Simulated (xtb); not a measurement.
N2 (SMILES N#N), singlet, from a rough starting geometry.

Input for xtb:
```
$ xtb mol.xyz --gfn 2 --opt vtight --json

# file mol.xyz
2

N      0.01536465     0.02228103     0.57396884
N      0.02419006    -0.03785294    -0.53600075
```

**Question.** What is the computed total energy at the end of the optimisation (GFN2-xTB)?

**Answer.** -5.763935 Ha

**Question.** Give the HOMO-LUMO gap at the level GFN2-xTB.

**Answer.** 4.13 eV
